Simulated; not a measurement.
Reactions of ClFH4Si2 (`F[SiH]([SiH3])Cl`).

Isolated molecules relaxed with PBE0-D4/def2-TZVP; ΔE leaves out vibrations. CCSD(T)/CBS is the MP2 limit (def2-TZVPP, def2-QZVPP) plus CCSD(T) − MP2 in def2-TZVPP, frozen cores. This one scheme is used for every species. DFT in def2-TZVPP. Open shells (•) are unrestricted, without spin–orbit coupling. For Ge, Mg outer-core shells are correlated without core-valence functions, which leaves a few kJ/mol of doubt a bond. Scalar relativity is left out up to krypton. Each species was taken in one conformer, which may not be the lowest.

```json
{"reaction": "`F[SiH]([SiH3])Cl` + `[CH3]`• → `F[Si]([SiH3])Cl`• + CH₄", "ωB97X-V (kJ/mol)": "-75", "B2PLYP (kJ/mol)": "-77", "PBE-D4 (kJ/mol)": "-96", "CCSD(T)/CBS(def2) (kJ/mol)": "-72"}
{"reaction": "`F[SiH]([SiH3])Cl` + `Cl[SiH2][GeH]1[CH2][O]1` → `F[SiH]([SiH3])[SiH2]Cl` + `[Cl][GeH]1[CH2][O]1`", "ωB97X-V (kJ/mol)": "56", "B2PLYP (kJ/mol)": "62", "PBE-D4 (kJ/mol)": "57", "CCSD(T)/CBS(def2) (kJ/mol)": "64"}
{"reaction": "`F[SiH]([SiH3])Cl` → `[SiH3]Cl` + `F[SiH]`", "ωB97X-V (kJ/mol)": "219", "B2PLYP (kJ/mol)": "200", "PBE-D4 (kJ/mol)": "220", "CCSD(T)/CBS(def2) (kJ/mol)": "209"}
{"reaction": "`F[SiH]([SiH3])Cl` + CH₃SH → `CS[SiH](F)Cl` + SiH₄", "ωB97X-V (kJ/mol)": "-72", "B2PLYP (kJ/mol)": "-74", "PBE-D4 (kJ/mol)": "-66", "CCSD(T)/CBS(def2) (kJ/mol)": "-75"}
{"reaction": "`F[SiH]([SiH3])Cl` + PH₃ → `F[SiH]([SiH3])P` + HCl", "ωB97X-V (kJ/mol)": "84", "B2PLYP (kJ/mol)": "86", "PBE-D4 (kJ/mol)": "71", "CCSD(T)/CBS(def2) (kJ/mol)": "81"}
{"reaction": "`F[SiH]([SiH3])Cl` + `O[SiH2]OP` → `O[SiH2][SiH](F)Cl` + `[SiH3]OP`", "ωB97X-V (kJ/mol)": "33", "B2PLYP (kJ/mol)": "34", "PBE-D4 (kJ/mol)": "34", "CCSD(T)/CBS(def2) (kJ/mol)": "35"}
{"reaction": "`F[SiH]([SiH3])Cl` + `[OH][Mg][Cl]` → `[SiH3][O][Mg][Cl]` + `F[SiH2]Cl`", "ωB97X-V (kJ/mol)": "-120", "B2PLYP (kJ/mol)": "-130", "PBE-D4 (kJ/mol)": "-97", "CCSD(T)/CBS(def2) (kJ/mol)": "-127"}
{"reaction": "`F[SiH]([SiH3])Cl` → `F[Si]Cl` + SiH₄", "ωB97X-V (kJ/mol)": "147", "B2PLYP (kJ/mol)": "125", "PBE-D4 (kJ/mol)": "137", "CCSD(T)/CBS(def2) (kJ/mol)": "138"}
{"reaction": "`F[SiH]([SiH3])Cl` + `FC(F)=N[SiH3]` → `F[Si]([SiH3])([SiH3])Cl` + `N=C(F)F`", "ωB97X-V (kJ/mol)": "50", "B2PLYP (kJ/mol)": "57", "PBE-D4 (kJ/mol)": "31", "CCSD(T)/CBS(def2) (kJ/mol)": "51"}
{"reaction": "`F[SiH]([SiH3])Cl` + `O[SiH2][S][GeH3]` → `F[SiH](Cl)[S][GeH3]` + `O[SiH2][SiH3]`", "ωB97X-V (kJ/mol)": "3", "B2PLYP (kJ/mol)": "5", "PBE-D4 (kJ/mol)": "2", "CCSD(T)/CBS(def2) (kJ/mol)": "3"}
```

Largest T1 diagnostic: 0.015, for `F[SiH]`.

Wall-clock times of runs on species here (2 to 11 atoms): PBE-D4/def2-TZVPP single point (28 runs), 0.25 to 4.2 s each on 2 to 4 threads; PBE0-D4/def2-TZVPP single point (28 runs), 0.2 to 5.5 s each on 2 to 4 threads; CCSD(T)/def2-QZVPP single point (11 runs), 0.95 to 24 s each on 2 to 4 threads, plus one NVIDIA H100 GPU for 2 of the runs; PBE0-D4/def2-TZVP relaxation (28 runs), 0.65 to 82 s each on 2 to 4 threads; CCSD(T)/def2-TZVPP single point (28 runs), 0.25 s to 7.1 min each on 2 to 4 threads, plus one NVIDIA H100 GPU for one of the runs; PBE0-D4/def2-TZVP vibrational analysis (24 runs), 1.5 s to 3 min each on 2 to 4 threads. They ran on various AMD EPYC, Arm Neoverse and Intel Xeon processors (where recorded). Some hosts and some GPUs were shared, so the times are rough. The program was a development build.
